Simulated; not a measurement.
input.yaml

```yaml
crystal:
  periodic: [false, false, false]
  atoms:
    - { symbol: Si, position_ang: [-0.8002, 0.8791, 0.0624] }
    - { symbol: Si, position_ang: [0.7025, -1.2312, 0.2068] }
    - { symbol: F, position_ang: [-1.7774, 1.0063, -1.1751] }
    - { symbol: F, position_ang: [-1.8809, 0.3471, 1.1282] }
    - { symbol: F, position_ang: [-0.3515, 2.1793, 0.845] }
    - { symbol: H, position_ang: [0.7504, 0.3933, -0.7267] }
    - { symbol: F, position_ang: [0.5887, 1.4618, -1.2583] }
    - { symbol: H, position_ang: [0.3369, -1.6952, 1.5382] }
    - { symbol: H, position_ang: [0.2636, -2.2105, -0.7881] }
    - { symbol: H, position_ang: [2.1677, -1.13, 0.1677] }
basis:
  gaussian: { orbitals: def2-SVP }
hamiltonian:
  xc: b3lyp
  dispersion: d4
relax:
  f_tol: 0.15
  max_steps: 25
  restrain:
    - { distance: [0, 6], at: 2.98, k: 30.0 }
    - { distance: [5, 1], at: 2.72, k: 30.0 }
    - { distance: [0, 1], at: 2.22, k: 30.0 }
    - { distance: [5, 6], at: 0.88, k: 30.0 }
```

Launched with:

```bash
$ dft run input.yaml --threads 2 --pin off --max-ram 3072MiB --backend cpu --events-out ev --progress --plain --runs-dir out
```

Hardware: 2 threads of Intel(R) Xeon(R) Platinum 8375C CPU @ 2.90GHz (Ice Lake), with other jobs on the host.

Roughly how long does this run take, and how much memory?

35 s, with a peak of 0.29 GiB, for 13 ionic steps.
